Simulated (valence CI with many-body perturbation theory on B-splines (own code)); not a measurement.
The numbers below are computed, except where a source is named.
## Energy levels of Cm⁸¹⁺

Level of theory: relativistic CI+MBPT: five valence electrons over a frozen Dirac-Fock core [Ne], a basis of 9 s, 9 p, 8 d, 6 f, 3 g, 1 h functions for each j, with the one-electron correlation potential Σ1, the two-electron term Σ2, the three-electron term Σ3, Breit, model QED; selected CI, second order for the rest, scaled by the run's own slope (own B-spline code, finite nucleus).

The last digits are not significant, and no measured levels were compared; by estimate large intervals hold to a few tenths of a per cent, small ones and those within an open d or f shell to about a per cent. Among the levels kept, up to 1200 cm⁻¹ of a level comes from second order outside the variational space, and about a tenth of that is noise between levels of different J, which matters for small intervals.

Levels 1 to 33 of 33, with energies above the lowest level, (3s^2 3p1/2^2 3p3/2) J=3/2. "Leading %" is the weight of the configuration and term that name the level; weights of strongly mixed levels are sums over their largest components and can fall short, so below about 35 % the name and the second component can differ from the true leading terms, or belong to a minority configuration. In the jj column 3d3/2^4 stands for four electrons in 3d with j = 3/2.

```tsv
No.	Configuration	Term	J	E (× 10³ cm⁻¹)	Leading %	Second component	Leading jj
1	3s2.3p3	2P°	3/2	0.00	49	28 % 3s2.3p3 2D°	3s^2 3p1/2^2 3p3/2 (100 %)
2	3s2.3p2.3d	2D	3/2	2599.3	43	32 % 3s2.3p2.3d 4F	3s^2 3p1/2^2 3d3/2 (100 %)
3	3s2.3p2.3d	2D	5/2	4935.5	36	18 % 3s2.3p2.3d 4D	3s^2 3p1/2^2 3d5/2 (100 %)
4	3s2.3p3	4S°	3/2	10241	55	44 % 3s2.3p3 2D°	3s^2 3p1/2 3p3/2^2 (100 %)
5	3s2.3p3	2D°	5/2	10361	100		3s^2 3p1/2 3p3/2^2 (100 %)
6	3s2.3p3	2P°	1/2	10539	99		3s^2 3p1/2 3p3/2^2 (99 %)
7	3s.3p4	4P	5/2	12427	64	29 % 3s.3p4 2D	3s 3p1/2^2 3p3/2^2 (93 %)
8	3s.3p4	2P	3/2	12682	24	19 % 3s2.3p2.3d 4F	3s^2 3p1/2 3p3/2 3d3/2 (54 %)
9	3s.3p4	2S	1/2	12760	46	17 % 3s.3p4 4P	3s 3p1/2^2 3p3/2^2 (70 %)
10	3s2.3p2.3d	4F	5/2	12795	47	42 % 3s2.3p2.3d 2F	3s^2 3p1/2 3p3/2 3d3/2 (98 %)
11	3s2.3p2.3d	4D	1/2	12846	70	13 % 3s2.3p2.3d 2P	3s^2 3p1/2 3p3/2 3d3/2 (90 %)
12	3s2.3p2.3d	4D	3/2	12865	25	23 % 3s2.3p2.3d 4F	3s^2 3p1/2 3p3/2 3d3/2 (80 %)
13	3s2.3p2.3d	2G	7/2	12924	57	25 % 3s2.3p2.3d 2F	3s^2 3p1/2 3p3/2 3d3/2 (100 %)
14	3s2.3p2.3d	2D	5/2	13290	37	25 % 3s2.3p2.3d 2F	3s^2 3p1/2 3p3/2 3d3/2 (95 %)
15	3s2.3p2.3d	2P	1/2	13449	33	26 % 3s2.3p2.3d 4P	3s^2 3p1/2 3p3/2 3d3/2 (80 %)
16	3s2.3p2.3d	2D	3/2	13493	23	19 % 3s.3p4 2P	3s^2 3p1/2 3p3/2 3d3/2 (65 %)
17	3s2.3p2.3d	4D	7/2	14974	48	36 % 3s2.3p2.3d 4F	3s^2 3p1/2 3p3/2 3d5/2 (100 %)
18	3s.3p3.3d	4D°	5/2	14989	28	16 % 3s.3p3.3d 6D°	3s 3p1/2^2 3p3/2 3d3/2 (97 %)
19	3s.3p3.3d	4D°	3/2	15008	29	18 % 3s.3p3.3d 6D°	3s 3p1/2^2 3p3/2 3d3/2 (97 %)
20	3s.3p3.3d	4P°	1/2	15044	47	24 % 3s.3p3.3d 6D°	3s 3p1/2^2 3p3/2 3d3/2 (99 %)
21	3s2.3p2.3d	2G	9/2	15109	65	35 % 3s2.3p2.3d 4F	3s^2 3p1/2 3p3/2 3d5/2 (100 %)
22	3s.3p3.3d	2F°	7/2	15118	27	22 % 3s.3p3.3d 4F°	3s 3p1/2^2 3p3/2 3d3/2 (98 %)
23	3s2.3p2.3d	2P	3/2	15131	47	22 % 3s2.3p2.3d 4P	3s^2 3p1/2 3p3/2 3d5/2 (99 %)
24	3s2.3p2.3d	2F	5/2	15170	40	23 % 3s2.3p2.3d 2D	3s^2 3p1/2 3p3/2 3d5/2 (99 %)
25	3s.3p3.3d	2D°	3/2	15293	20	11 % 3s.3p3.3d 4D°	3s 3p1/2^2 3p3/2 3d3/2 (80 %)
26	3s2.3p.3d2	4G°	5/2	15342	27	13 % 3s.3p3.3d 2F°	3s^2 3p1/2 3d3/2^2 (54 %)
27	3s2.3p2.3d	4P	5/2	15347	40	40 % 3s2.3p2.3d 2D	3s^2 3p1/2 3p3/2 3d5/2 (98 %)
28	3s2.3p2.3d	2F	7/2	15390	68	17 % 3s2.3p2.3d 4F	3s^2 3p1/2 3p3/2 3d5/2 (99 %)
29	3s.3p3.3d	4D°	1/2	15446	38	25 % 3s.3p3.3d 2P°	3s 3p1/2^2 3p3/2 3d3/2 (81 %)
30	3s2.3p2.3d	2D	3/2	15491	59	24 % 3s2.3p2.3d 2P	3s^2 3p1/2 3p3/2 3d5/2 (99 %)
31	3s2.3p2.3d	2P	1/2	15521	54	38 % 3s2.3p2.3d 2S	3s^2 3p1/2 3p3/2 3d5/2 (98 %)
32	3s2.3p.3d2	4G°	5/2	15636	23	16 % 3s.3p3.3d 2F°	3s 3p1/2^2 3p3/2 3d3/2 (55 %)
33	3s2.3p.3d2	2P°	1/2	16091	40	30 % 3s2.3p.3d2 4D°	3s^2 3p1/2 3d3/2^2 (80 %)
```

The ionisation energy to 3s2.3p2 3P_0 of the next ion comes out as 11272 eV (NIST: 11270 ± 160 eV (theoretical)). All 33 levels together are meant to be complete up to 16142 × 10³ cm⁻¹.

Timing: the run behind this took 29 s on one thread of Arm Neoverse V2. The host was shared with other jobs, which can slow a run.
